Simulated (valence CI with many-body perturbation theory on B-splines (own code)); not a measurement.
## Og78+: one-electron terms

Calculated by configuration interaction combined with many-body perturbation theory (CI+MBPT): four valence electrons over a frozen Dirac-Fock core [Kr], a basis of 7 s, 7 p, 8 d, 6 f, 4 g, 1 h functions for each j, with the one-electron correlation potential Σ1 (screened to all orders), the two-electron term Σ2, the three-electron term Σ3, Breit, model QED; selected single and double excitations, second order for the rest, scaled by the run's own slope (own B-spline code, finite nucleus).

The last digits are not significant, and no measured levels were compared; by estimate large intervals hold to a few tenths of a per cent, small ones and those within an open d or f shell to about a per cent. Excitations out of the core, of the other parity, are not computed and may begin above about 275 eV (a cautious bound); beyond it only levels of the ground parity were kept, without lifetimes. The start configuration was taken from a lighter ion of the sequence.

These are the spectroscopic orbitals of the CI (the correlating ones are not listed), shaped by the core and the other valence electrons. h is the expectation value of the core's Dirac-Fock operator, without the valence repulsion; Σ1 is computed up to l = 3 at one energy for each symmetry, that of its lowest orbital but kept below the first core excitation, so for empty shells it is not the orbital's own correlation shift; Breit and QED include the response of the core.

| Orbital | h (hartree) | Σ1 (cm⁻¹) | Breit (cm⁻¹) | QED (cm⁻¹) | ⟨r⟩ (bohr) |
| --- | --- | --- | --- | --- | --- |
| 5s1/2 | -185.85 | -15048 | 49566 | 31181 | 0.3374 |
| 6s1/2 | -121.72 | -6035 | 25608 | 16677 | 0.5153 |
| 7s1/2 | -85.922 | -3175 | 14739 | 9897 | 0.7315 |
| 5p1/2 | -181.55 | -16956 | 75080 | 8340 | 0.3341 |
| 6p1/2 | -119.38 | -6985 | 39826 | 4515 | 0.5140 |
| 7p1/2 | -84.508 | -3705 | 22628 | 2697 | 0.7324 |
| 5p3/2 | -160.01 | -10652 | 28532 | 8471 | 0.3821 |
| 6p3/2 | -107.73 | -4836 | 15896 | 4787 | 0.5716 |
| 7p3/2 | -77.485 | -2693 | 11694 | 2935 | 0.8004 |
| 4d3/2 | -250.98 | -27941 | 63799 | -2403 | 0.2133 |
| 5d3/2 | -153.61 | -13803 | 28896 | -669 | 0.3718 |
| 6d3/2 | -104.18 | -6542 | 15983 | -306 | 0.5672 |
| 4d5/2 | -243.09 | -24491 | 40783 | 666 | 0.2220 |
| 5d5/2 | -149.86 | -13231 | 19079 | 668 | 0.3822 |
| 6d5/2 | -102.1 | -6183 | 10758 | 423 | 0.5797 |
| 4f5/2 | -228.84 | -51056 | 27812 | -4250 | 0.1965 |
| 5f5/2 | -143.51 | -13714 | 12302 | -1698 | 0.3620 |
| 4f7/2 | -226.26 | -39468 | 13032 | -2446 | 0.2004 |
| 5f7/2 | -142.23 | -12331 | 5825 | -869 | 0.3663 |
| 5g7/2 | -137.46 |  | 1373 | -896 | 0.3306 |
| 5g9/2 | -136.92 |  | -614 | -497 | 0.3330 |

Among the shells of the start configuration 4d4, Σ1 is largest in size for 4d3/2, where it is 0.051 % of h.

Lowest root of each symmetry, sizes in configuration state functions:

```json
{"J": "0", "Parity": "even", "Roots": "4", "Reference": "48", "Variational": "5256", "Second order": "13943", "Change by selected CI (cm⁻¹)": "-8060", "Change by second order (cm⁻¹)": "-1"}
{"J": "1", "Parity": "even", "Roots": "3", "Reference": "107", "Variational": "10729", "Second order": "42559", "Change by selected CI (cm⁻¹)": "-6615", "Change by second order (cm⁻¹)": "-4"}
{"J": "2", "Parity": "even", "Roots": "6", "Reference": "169", "Variational": "16675", "Second order": "62820", "Change by selected CI (cm⁻¹)": "-8104", "Change by second order (cm⁻¹)": "-7"}
{"J": "3", "Parity": "even", "Roots": "4", "Reference": "175", "Variational": "16564", "Second order": "76002", "Change by selected CI (cm⁻¹)": "-8133", "Change by second order (cm⁻¹)": "-8"}
{"J": "4", "Parity": "even", "Roots": "5", "Reference": "174", "Variational": "16969", "Second order": "76999", "Change by selected CI (cm⁻¹)": "-7536", "Change by second order (cm⁻¹)": "-6"}
{"J": "5", "Parity": "even", "Roots": "2", "Reference": "132", "Variational": "13079", "Second order": "71190", "Change by selected CI (cm⁻¹)": "-6638", "Change by second order (cm⁻¹)": "-8"}
{"J": "6", "Parity": "even", "Roots": "2", "Reference": "98", "Variational": "10439", "Second order": "58355", "Change by selected CI (cm⁻¹)": "-6898", "Change by second order (cm⁻¹)": "-7"}
{"J": "2", "Parity": "odd", "Roots": "1", "Reference": "140", "Variational": "8570", "Second order": "72674", "Change by selected CI (cm⁻¹)": "-8715", "Change by second order (cm⁻¹)": "-10"}
{"J": "3", "Parity": "odd", "Roots": "1", "Reference": "155", "Variational": "9348", "Second order": "85765", "Change by selected CI (cm⁻¹)": "-9730", "Change by second order (cm⁻¹)": "-12"}
{"J": "4", "Parity": "odd", "Roots": "1", "Reference": "144", "Variational": "8433", "Second order": "63407", "Change by selected CI (cm⁻¹)": "-7388", "Change by second order (cm⁻¹)": "-9"}
```

Timing: the calculation behind this took 37 s (wall time) on one thread of Intel Xeon at 2.3 GHz. The host was shared with other jobs.
